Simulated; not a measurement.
Relaxations of different proposals for one formula. [SnH3]+, drawn as [SnH3+]. Multiplicity 1 throughout.

Atoms are numbered as in this geometry, which each start damages in one way:

```xyz
4

Sn    -0.0028    -0.0013    -0.0008
H      0.6780    -0.4693     1.5210
H     -0.4062     1.6653    -0.2910
H     -0.2690    -1.1947    -1.2293
```
Charge +1, spin multiplicity 1.

Method: frozen-core CCSD(T)/def2-TZVP with def2 ECPs, restricted.

```csv
,start,first stationary point,final structure,point group,ΔE (kcal/mol)
A,bond Sn1-H2 stretched by 0.9 A,minimum,same bonds,D3h,0.0
B,bond Sn1-H4 stretched by 0.9 A,minimum,same bonds,D3h,0.0
C,all coordinates scaled by 1.25,minimum,same bonds,D3h,0.0
D,all coordinates scaled by 0.88,minimum,same bonds,D3h,0.0
```

ΔE is the electronic energy of the final structure above the lowest one found. Bonds are judged by distance (1.2 times the sum of covalent radii, 1.32 for bridging hydrogen, 1.5 where pieces are held stiffly; atoms across a flat four-ring of two O, N, S or halogen bridges, and doubly bridged s-block atoms, are not joined). An optimiser finds the nearest stationary point, so a lower structure may exist.
Frozen orbitals beyond the core potentials: 4.
